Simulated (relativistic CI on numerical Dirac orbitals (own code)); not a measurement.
Radial Dirac CI calculation of No¹⁷⁺.

Command:

```sh
python run_levels.py task.json out
```

Input:

```
atom No  Z=102  charge=17  electrons=85
nucleus A=259  rms_radius_fm=7.6686
hamiltonian dirac-coulomb  breit=on  qed=on  c_scale=1
orbitals kli  potential=per-configuration
slater_scale 1
correlation none
mixing on
grid step=0.0125 r_max=14.4
scf mixing=0.4 start=bare max_iterations=30 tolerance=2e-08 node_fill=0.05
configurations
  [Xe] 4f14 5d10 5f5 6s2
end
```

Output:

```
SCF 1: [Xe] 4f14 5d10 5f5 6s2
 iter      energy (Ha)   residual   last orbital (Ha)
    1    -33548.858779   2.15e+01   -159.65730
    2    -35687.066907   1.35e+01    -85.32577
    3    -36314.501423   6.73e+00    -13.68780
    4    -36493.020248   4.33e+00    -14.88085
    5    -36626.498267   7.41e-01    -14.15480
    6    -36629.565451   1.41e-01    -14.03990
    7    -36629.622610   1.48e-02    -13.87592
    8    -36629.628758   7.58e-03    -13.87202
    9    -36629.628238   2.94e-03    -13.86968
   10    -36629.627996   4.62e-04    -13.86631
   11    -36629.627955   1.37e-04    -13.86598
   12    -36629.627931   4.02e-05    -13.86584
   13    -36629.627935   3.05e-07    -13.86587
   14    -36629.627936   3.52e-08    -13.86587
   15    -36629.627936   1.07e-09    -13.86587
orbital energies (Ha): 5s -30.5005  5p1/2 -27.4618  5p3/2 -23.2744  5d3/2 -18.7127  5d5/2 -18.0569  6s -13.8659  5f5/2 -12.6816  5f7/2 -12.5409
configuration averages (Ha): Dirac-Coulomb, Breit, QED
  5f5                         -36629.627936   55.103607   39.285796
levels: no., configuration, term, J, E (cm-1), weight
   1 5f5                    6H*  5/2              0.0  0.47
   2 5f5                    6H*  7/2          13849.9  0.69
   3 5f5                    6F*  5/2          20426.9  0.29
   4 5f5                    6F*  3/2          21951.7  0.54
   5 5f5                    6H*  9/2          24060.6  0.74
   6 5f5                    6F*  1/2          24233.2  0.70
   7 5f5                    6H*  11/2         30884.2  0.61
   8 5f5                    6F*  7/2          31792.6  0.53
   9 5f5                    4M*  15/2         33612.3  0.21
  10 5f5                    6H*  13/2         35197.5  0.39
  11 5f5                    6F*  9/2          40120.1  0.52
  12 5f5                    6F*  5/2          42977.8  0.48
  13 5f5                    6F*  11/2         46793.3  0.30
  14 5f5                    6H*  15/2         47066.5  0.36
lowest total energy -36535.746830 Ha
end: converged
```

Against the reference input this run has: nuclear radius 7.6686 fm, start potential bare, iteration limit 30. The reference run ends at -36556.522004 Ha with Breit and QED terms. With a changed speed of light or nuclear radius the levels are not those of the real ion, and the QED model is not rescaled.
